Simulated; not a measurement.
A nudged elastic band was laid between two geometries of ClFGeH2O (6 atoms, charge 0, multiplicity 1).

These are results of RKS PBE-D4/def2-SVP, not measurements.

```json
{
  "movable images": "9",
  "climbing image": "yes",
  "spring": "5.0 eV/Å²",
  "optimiser": "quadratic models (default)",
  "start path": "through a guess of the saddle point",
  "force threshold": "0.03 eV/Å",
  "iteration limit": "60",
  "end points": "relaxed"
}
```

First end point:

```xyz
6
Properties=species:S:1:pos:R:3
Ge 0.060 -0.020 0.372
H 0.015 -0.062 1.906
Cl 2.061 0.198 -0.417
O -0.987 1.294 -0.188
H -0.944 1.406 -1.157
F -0.531 -1.529 -0.290
```

Last end point:

```xyz
6
Properties=species:S:1:pos:R:3
Ge -1.050 -0.119 0.418
H 1.886 -0.001 2.061
Cl 2.099 0.068 0.781
O -1.269 1.382 -0.557
H -1.166 1.188 -1.512
F -0.825 -1.232 -0.966
```

**Question.** Which bonds break or form, and what moves?

**Answer.** Bonds broken: Ge1–H2, Ge1–Cl3. Bonds formed: H2–Cl3. ClFGeH2O becomes ClH + FGeHO.

**Question.** Give the energies along the band, and the barrier.

**Answer.** The forces met the threshold. The highest image is number 5 of 0 to 10, 182.9 kJ/mol above the first end and 95.2 kJ/mol above the last; the last end lies 87.7 kJ/mol above the first. A vibrational analysis at the climbing image gives one clearly imaginary mode, 909i cm⁻¹: a first-order saddle point. The orbitals stay closed-shell, which can raise the energy where a bond breaks towards radicals; this wasn't checked here.

```csv
image,path coordinate (Å),energy (kJ/mol),Ge1–H2 (Å),Ge1–Cl3 (Å),H2–Cl3 (Å)
0,0.00,0.0,1.53,2.16,3.11
1,0.32,1.6,1.53,2.16,3.04
2,0.64,17.6,1.53,2.17,2.76
3,0.96,65.8,1.52,2.21,2.42
4,1.28,142.0,1.54,2.32,2.09
5,1.59,182.9,1.62,2.50,1.79
6,1.94,141.9,1.84,2.68,1.46
7,2.29,103.0,2.21,2.98,1.32
8,2.63,93.7,2.61,3.16,1.30
9,2.98,89.4,2.99,3.16,1.30
10,3.32,87.7,3.37,3.18,1.30
```

**Question.** What is the geometry of the highest image?

**Answer.** 
```xyz
6
Properties=species:S:1:pos:R:3:forces:R:3
Ge -0.350 -0.009 0.522 0.00 0.02 0.02
H 0.907 -0.025 1.543 -0.01 0.00 0.00
Cl 2.127 0.089 0.238 0.01 0.00 0.00
O -1.019 1.412 -0.316 0.00 -0.01 -0.02
H -1.220 1.191 -1.249 0.00 0.00 0.01
F -0.771 -1.370 -0.512 0.00 -0.01 -0.02
```

**Question.** What are the harmonic wavenumbers there?

**Answer.** 909i, 125, 149, 215, 316, 365, 510, 674, 695, 880, 1726, 3671 cm⁻¹.

Run time: 2.3 min on 2 threads of Arm Neoverse V1 (shared host), peak memory 0.13 GiB.
